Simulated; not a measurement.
Reaction (ligand exchange at a Ge–C bond): `C[CH]([GeH3])Br` + `C1=CN1` → `[GeH3][N]1C=C1` + `CCBr`

Gas-phase electronic energies from the program, PBE0-D4/def2-TZVP geometries. CBS: MP2 limit from def2 TZ/QZ plus the TZ coupled-cluster correction, frozen cores. Functionals use def2-TZVPP. B3LYP here is the variant with VWN-RPA as its local correlation; programs differ in this. For Br, Ge outer-core shells are correlated without core-valence functions, which leaves a few kJ/mol of doubt a bond. Scalar relativity is left out up to krypton.

`C[CH]([GeH3])Br`:

Cartesian coordinates in Å:
```
C -0.206 0.394 1.378
C -0.376 -0.533 0.198
Ge 0.654 0.002 -1.395
Br -2.264 -0.633 -0.321
H 0.845 0.407 1.686
H -0.498 1.416 1.128
H -0.807 0.069 2.230
H -0.121 -1.559 0.465
H 2.150 0.045 -1.020
H 0.192 1.402 -1.825
H 0.431 -1.011 -2.524
```

`C1=CN1`:

```xyz
6

C     0.082   -0.585    0.456
C    -0.484   -0.082   -0.563
N     0.120    0.915    0.385
H     0.345   -1.358    1.154
H    -1.098   -0.075   -1.444
H     1.034    1.185    0.011
```

`[GeH3][N]1C=C1`:

Cartesian coordinates in Å:
```
Ge 0.374 0.363 1.268
N 0.663 0.096 -0.572
C -0.169 -0.968 -1.232
C -0.541 0.223 -1.464
H 1.381 -0.515 2.031
H -1.074 -0.013 1.668
H 0.641 1.847 1.572
H -0.163 -2.037 -1.340
H -1.112 1.004 -1.930
```

`CCBr`:

```xyz
8

C     0.610   -0.224   -0.482
C    -0.498    0.023    0.507
Br   -1.363    1.744    0.201
H     1.069   -1.196   -0.278
H     1.383    0.542   -0.408
H     0.232   -0.232   -1.506
H    -0.139    0.060    1.533
H    -1.294   -0.716    0.433
```

```
       level  ΔE (kcal/mol)
    B3LYP-D4           -2.7
     ωB97X-V           -1.5
       B3LYP           -3.5
HF/CBS(def2)           -3.9
```

(1) What does CCSD(T)/CBS give? (Best estimate.)

Largest T1 diagnostic among the species: 0.013.

## Answers

(1) The calculation gave: -0.6 kcal/mol. The listed levels differ from it by -2.1, -0.9, -2.9, -3.3 kcal/mol.

In def2-TZVPP, CCSD(T) changes the Hartree–Fock value by +2.7 kcal/mol (the triples alone add −0.0 kcal/mol) and MP2 changes it by +2.5 kcal/mol. The D4 term adds +0.8 kcal/mol with B3LYP and +0.5 kcal/mol with PBE0; it sums over pairs of atoms, weighted by their polarisabilities, and B3LYP, whose exchange is more repulsive, gets the larger term.

CCSD(T)/CBS has its own doubt, a few kJ/mol and more with outer-core shells, so smaller differences from it don't rank the levels.

Wall-clock times of runs on species here (6 to 11 atoms): PBE0-D4/def2-TZVPP single point (4 runs), 0.85 to 6 s each on 2 threads; B3LYP-D4/def2-TZVPP single point (4 runs), 1.1 to 9 s each on 2 threads; wB97X-V/def2-TZVPP single point (4 runs), 2.7 to 14 s each on 2 threads; PBE0-D4/def2-TZVP relaxation (4 runs), 5.5 to 22 s each on 2 threads, plus one NVIDIA H100 GPU for one of the runs; CCSD(T)/def2-TZVPP single point (4 runs), 3.5 s to 1.9 min each on 2 threads, plus one NVIDIA H100 GPU for one of the runs; PBE0-D4/def2-TZVP vibrational analysis (3 runs), 23 s to 2.4 min each on 2 threads. They ran on AMD EPYC 7R13 or Arm Neoverse V2 (where recorded). Some hosts and some GPUs were shared, and the program was a development build.
